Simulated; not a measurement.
Species: Ra80+. Configuration: [He] 2s2 2p4 (the NIST ground configuration). Calculated with a radial shooting solver on a logarithmic mesh with Libxc functionals: scalar-relativistic Kohn-Sham, LDA (Slater exchange, VWN5 correlation), spin-polarised, spherical densities, finite nucleus; open shells are filled with parallel spins first (spin-orbit coupling, left out, can overturn this in heavy ions); Fermi nuclear charge, rms radius 5.7211 fm.

Unscreened Slater integrals over Kohn-Sham orbitals (hartree). They are taken over the spin-up orbitals.

F0(2p,2p): 16.634
F2(2p,2p): 7.8494
F0(2p,2s): 15.692
G1(2p,2s): 9.0635
F0(2p,1s): 22.718
G1(2p,1s): 4.3814
F0(2s,2s): 15.124
F0(2s,1s): 21.594
G0(2s,1s): 2.3337
F0(1s,1s): 65.819

Derived for the open shells (J is the average intra-shell exchange parameter used in DFT+U). 2p: J = F2/5 = 1.570 hartree.

The calculation behind this took 0.08 s on one thread (processor not recorded).
